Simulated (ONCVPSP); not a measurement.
## Scattering properties, ONCV potential for radium (Ra)

ONCVPSP 4.0.1 input, shortened (lines: element, Z, core and valence counts, functional; n l f; lmax; l rc ep ncon nbas qcut; lloc lpopt rc5 dvloc0; l nproj debl; icmod fcfact rcfact), PBEsol, non-relativistic:

```
  Ra 88.00   13    3  -116133      upf
    1    0    2.00
    2    0    2.00
    2    1    6.00
    3    0    2.00
    3    1    6.00
    3    2   10.00
    4    0    2.00
    4    1    6.00
    4    2   10.00
    4    3   14.00
    5    0    2.00
    5    1    6.00
    5    2   10.00
    6    0    2.00
    6    1    6.00
    7    0    2.00
    2
    0    3.00    0.00    4    8    5.00
    1    3.55    0.00    4    8    4.10
    2    3.30    0.21    3    8    2.90
    4    5    2.00   -2.00
    0    2    0.40
    1    2    3.90
    2    2    3.20
    3    5.25    1.20
```

In the d channel the program set the typed energies aside and used 0.050, 3.250 Ha.

The phase is arctan(r·R′/R) of the radial function R(r), unwrapped; energies in Ha, scanned from -3 to 5 Ha. A pole is an energy at which the radial function vanishes at the test radius. The pseudo phase is shifted by a multiple of π to meet the all-electron one at the reference energy, and phase errors are pseudo minus all-electron; the curves can meet again beyond the range given. Levels narrower than the energy grid can be missing from the lists of poles. Where the grid stepped over a known ghost or core level, its pole and its step of π were put in at the level’s energy.

Question: For each channel, where are the poles, and over which energies does the pseudopotential scatter like the atom?

Answer:

| channel | radius (bohr) | reference energy (Ha) | poles, all-electron | poles, pseudo | unbroken range about the reference energy with phases within 0.05 rad | phase error 1 Ha above the reference energy (rad) |
| --- | --- | --- | --- | --- | --- | --- |
| s | 3.04 | -0.11 | -0.91, 2.05 | -1.24, -0.91, 2.03 | -1.2 to 3.2 | -0.001 |
| p | 3.60 | -0.63 | -0.55, 1.44, 4.46 | -0.55, 1.33, 3.55, 4.59 | below 0.0 | -0.182 |
| d | 3.35 | 0.05 | -2.82, 0.34, 2.81 | 0.34, 2.81 | -2.8 to 4.2 | +0.011 |

Note: ghosts flagged at negative energy: s at -33.6 eV; GHOST(+) flagged for p at 96.7 eV, d at 146.5 eV. A true bound ghost makes a file unfit for plane-wave use.

Phases in the p channel:

| E (Ha) | all-electron | pseudo |
| --- | --- | --- |
| -2.98 | 1.434 | 1.434 |
| -2.54 | 1.419 | 1.419 |
| -2.10 | 1.397 | 1.397 |
| -1.66 | 1.363 | 1.363 |
| -1.22 | 1.290 | 1.290 |
| -0.78 | 0.644 | 0.635 |
| -0.34 | -1.787 | -1.793 |
| 0.10 | -2.364 | -2.476 |
| 0.54 | -4.281 | -4.359 |
| 0.98 | -4.600 | -4.627 |
| 1.42 | -4.709 | -4.730 |
| 1.86 | -4.795 | -4.821 |
| 2.30 | -4.955 | -5.013 |
| 2.74 | -6.552 | -6.815 |
| 3.18 | -7.642 | -7.643 |
| 3.62 | -7.766 | -10.868 |
| 4.06 | -7.820 | -10.950 |
| 4.50 | -7.857 | -10.988 |
| 4.94 | -7.894 | -11.023 |

The ONCVPSP run behind this needed 5 s of wall time on one thread (processor not recorded).
